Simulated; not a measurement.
All-electron atom: Sg- in [Rn] 5f14 6d5 7s2. All-electron calculation, scalar-relativistic Kohn-Sham, LDA (Slater exchange, Perdew-Wang correlation), spin-polarised, spherical densities, finite nucleus; open shells are filled with parallel spins first (spin-orbit coupling, left out, can overturn this in heavy ions); Fermi nuclear charge, rms radius 5.97 fm (estimated from 0.836 A^(1/3) + 0.57 fm); hard spherical wall at 4 bohr. Program: a radial shooting solver on a logarithmic mesh with Libxc functionals.

Normalised radial functions P(r) = r R(r), r in bohr:

r            6p up  5f down  7s down
0.0009744   0.0040   0.0000   0.0461
0.0013      0.0063   0.0000   0.0528
0.00172     0.0096   0.0000   0.0592
0.002293    0.0148   0.0000   0.0648
0.003059    0.0227   0.0000   0.0684
0.00408     0.0345   0.0000   0.0681
0.005441    0.0515   0.0000   0.0618
0.007258    0.0753   0.0001   0.0468
0.00968     0.1064   0.0003   0.0213
0.01291     0.1429   0.0009  -0.0147
0.01708     0.1773   0.0025  -0.0549
0.02278     0.1968   0.0065  -0.0894
0.03039     0.1770   0.0166  -0.0971
0.04053     0.0934   0.0399  -0.0577
0.05406    -0.0559   0.0896   0.0287
0.0721     -0.2148   0.1836   0.1180
0.09616    -0.2599   0.3339   0.1256
0.1283     -0.0834   0.5188   0.0017
0.1697      0.2246   0.6466  -0.1568
0.2263      0.3629   0.5760  -0.1544
0.3019      0.0622   0.1889   0.0780
0.4026     -0.4218  -0.4355   0.2611
0.537      -0.4630  -0.9928   0.0837
0.7163      0.1219  -1.1835  -0.2903
0.9553      0.7894  -0.9912  -0.3792
1.274       0.9968  -0.6319  -0.0161
1.686       0.7626  -0.3241   0.4929
2.249       0.3981  -0.1314   0.8043
2.999       0.1393  -0.0415   0.6705
4           0.0000  0.0000   0.0000

6p up: eigenvalue -21.801 eV, 4 radial nodes at r = 0.0490, 0.139, 0.313, 0.683 bohr, <r> = 1.40 bohr, 90 % of the charge inside 2.04 bohr. 5f down: eigenvalue -8.979 eV, 1 radial node at r = 0.332 bohr, <r> = 0.865 bohr, 90 % of the charge inside 1.34 bohr. 7s down: eigenvalue 13.535 eV, 6 radial nodes at r = 0.0116, 0.0497, 0.129, 0.278, 0.573, 1.29 bohr, <r> = 2.39 bohr, 90 % of the charge inside 3.17 bohr.

Cost: the calculation behind this took 0.29 s on one thread (processor not recorded).
